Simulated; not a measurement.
Isoelectronic series with 69 electrons, each ion in its NIST ground configuration. Calculated with a radial shooting solver on a logarithmic mesh with Libxc functionals: scalar-relativistic Kohn-Sham, PBE, spin-polarised, spherical densities, finite nucleus; open shells are filled with parallel spins first (spin-orbit coupling, left out, can overturn this in heavy ions); Fermi nuclear charge, rms radius of each element as measured or else 0.836 A^(1/3) + 0.57 fm. Total energies (hartree) and orbital eigenvalues (hartree) (* marks an orbital that is empty in some or all of the ions):

| ion | configuration | E (hartree) | 4f down | 4f up | 6s down* | 6s up* |
|---|---|---|---|---|---|---|
| Tm | [Xe] 4f13 6s2 | -13566.0133 | -0.09944 | -0.12757 | -0.14199 | -0.14285 |
| Ir8+ | [Xe] 4f14 5d1 | -17808.5198 | -6.70911 | -6.71578 | -3.34640 | -3.37995 |
| At16+ | [Xe] 4f14 5d1 | -22776.5826 | -18.83332 | -18.84314 | -9.18316 | -9.22087 |
| Np24+ | [Xe] 4f14 5d1 | -28531.1616 | -35.30557 | -35.31828 | -17.33776 | -17.38128 |
| Md32+ | [Xe] 4f14 5d1 | -35161.0429 | -55.91944 | -55.93494 | -27.88757 | -27.93802 |
| Mt40+ | [Xe] 4f14 5d1 | -42792.4370 | -80.58825 | -80.60652 | -41.02900 | -41.08767 |

4f down drops below 6s down between Tm and Ir8+. 4f up drops below 6s up between Tm and Ir8+.

Time and hardware: 6 timed runs behind this needed 0.28 to 0.73 s of wall time each (median 0.29 s), on one thread (processor not recorded).
